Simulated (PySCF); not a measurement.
Isomers of C3H8Si. Gas-phase values, no solvent. One relaxed conformer stands for each flexible species; it need not be the lowest. Strings in code marks are SMILES.

The LUMO from two functionals at the same geometries (PBE0-D3(BJ)/def2-TZVP), both in PySCF: PBE-D3(BJ)/def2-TZVP and PBE0-D3(BJ)/def2-TZVP. 

| species | PBE-D3(BJ)/def2-TZVP (eV) |
|---|---|
| `CCC=[SiH2]` (C–C–C–Si torsion 118°) | -1.87 |
| `C[Si](C)=C` | -0.97 |
| `C=C([SiH3])C` | -1.23 |
| `C/C=C/[SiH3]` | -1.19 |

Q: What does PBE0-D3(BJ)/def2-TZVP give for each?

A: 
- `CCC=[SiH2]` (C–C–C–Si torsion 118°): -1.05
- `C[Si](C)=C`: -0.10
- `C=C([SiH3])C`: -0.22
- `C/C=C/[SiH3]`: -0.18
Over these rows, drawn at random from the members with no instability flagged (it was tested for open shells, ions and some series alone), PBE minus PBE0-D3(BJ): mean -0.93 eV, from -1.01 eV to -0.82 eV.
